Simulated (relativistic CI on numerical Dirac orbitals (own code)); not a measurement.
## Forbidden transitions in Ts111+

Method of calculation: Dirac-Coulomb-Breit CI, separate exchange-only KLI orbitals for each configuration, model QED (radiative potential, 1s self-energy scaled to tabulated hydrogen-like ionisation energies up to Z = 110 and extrapolated), unscaled Slater integrals (own radial code, finite nucleus).

CI space (outside the closed core 1s2): 2s²2p², 2s2p³, 2p⁴, 2s²2p3s, 2s²2p3p, 2s²2p3d, 2p³3s, 2s2p²3s, 2p³3p, 2s²2p4s, 2s²3s², 2p³3d, 2s²2p4p, 2s2p²3p, 2s²2p4d, 2s²2p4f, 2s²3s3p, 2s2p²3d, 2s²3s3d, 2s²2p5s, 2s²3p², 2s²2p5p, 2s²2p5d, 2s²2p5f, 2s²2p5g, 2s²3p3d, 2s²3d², 2s2p3s², 2s2p²4s, 2s2p3s3p, 2s2p²4p, 2s2p²4d, 2s2p²4f, 2s2p3s3d, 2s2p3p², 2s2p3p3d. Levels of other configurations are missing.

| λ vac (Å) | Lower | Upper | Type | A (s⁻¹) | E lower (eV) | E upper (eV) |
| --- | --- | --- | --- | --- | --- | --- |
| 0.2515 | 2s²2p² ³P0 [1] | 2s2p²4d ³D2 [63] | E2 | 1.27e+14 | 0.0 | 49288.8 |
| 0.2534 | 2s²2p² ³P0 [1] | 2s2p²4d ³D2 [58] | E2 | 7.08e+13 | 0.0 | 48931.6 |
| 0.2538 | 2s²2p² ³P0 [1] | 2s²2p4f ³F2 [55] | E2 | 8.38e+13 | 0.0 | 48847.3 |
| 0.2560 | 2s²2p² ³P0 [1] | 2s²2p4p ³D2 [48] | E2 | 1.39e+13 | 0.0 | 48434.3 |
| 0.3032 | 2s²2p² ³P0 [1] | 2s2p²3d ³D2 [35] | E2 | 3.75e+14 | 0.0 | 40887.0 |
| 0.3096 | 2s²2p² ³P0 [1] | 2s2p²3d ³D2 [30] | E2 | 2.35e+14 | 0.0 | 40052.6 |
| 0.3140 | 2s²2p² ³P0 [1] | 2s²2p3p ³D2 [24] | E2 | 2.35e+13 | 0.0 | 39482.4 |
| 0.3593 | 2s²2p² ³P1 [2] | 2s²2p4f ³D3 [61] | E2 | 9.00e+13 | 14498.0 | 49004.4 |
| 0.3594 | 2s²2p² ¹D2 [3] | 2s²2p4f ³G4 [60] | E2 | 1.05e+14 | 14503.4 | 49003.9 |
| 0.3597 | 2s2p³ ³P°2 [4] | 2s2p²4f ³F°4 [66] | E2 | 1.05e+14 | 14981.7 | 49451.7 |
| 0.3616 | 2s2p³ ¹P°1 [5] | 2s2p²4f ³F°3 [67] | E2 | 8.79e+13 | 15163.8 | 49454.6 |
| 0.4964 | 2s²2p² ¹D2 [3] | 2s²2p3p ³D2 [24] | E2 | 1.68e+13 | 14503.4 | 39482.4 |
| 0.4967 | 2s2p³ ³P°2 [4] | 2s2p²3p ³P°2 [28] | E2 | 1.69e+13 | 14981.7 | 39944.2 |
| 0.5976 | 2s²2p² ³P2 [6] | 2s²2p3p ³D2 [70] | E2 | 2.21e+13 | 29182.6 | 49930.3 |
| 0.6006 | 2s²2p² ³P1 [2] | 2s²2p3p ³D1 [18] | E2 | 1.65e+13 | 14498.0 | 35142.5 |
| 0.6007 | 2s²2p² ¹D2 [3] | 2s²2p3p ³D1 [18] | E2 | 1.66e+13 | 14503.4 | 35142.5 |
| 0.8443 | 2s²2p² ³P1 [2] | 2s²2p² ³P2 [6] | M1 | 1.10e+13 | 14498.0 | 29182.6 |
| 0.8446 | 2s²2p² ¹D2 [3] | 2s²2p² ³P2 [6] | M1 | 1.10e+13 | 14503.4 | 29182.6 |
| 0.8549 | 2s2p³ ³P°2 [4] | 2s2p³ ⁵S°2 [8] | M1 | 1.69e+13 | 14981.7 | 29484.0 |
| 0.8552 | 2s²2p² ³P0 [1] | 2s²2p² ³P1 [2] | M1 | 1.44e+13 | 0.0 | 14498.0 |

Terms are leading LS components. Brackets give the number of a level in order of energy, since labels repeat. The list gives strong lines, with weight on those to low levels, among the lowest 86 of 791 levels, so that lines to higher ones, which can be the strongest, are missing. Levels whose partners in the same complex of configurations lie outside the list can be far off, and so can their lines. Rates are taken at the computed energies, electric ones in the length gauge.

At this charge energies of transitions that change n are usually good to better than 1 %, and those within a shell (Δn = 0) to a few per cent.

LS names give the leading component of a level, which can be under half, so a name can repeat, a term be missing and a line seem to break the LS rules.

Cost: the run behind this needed 5.3 s on one thread (processor not recorded).
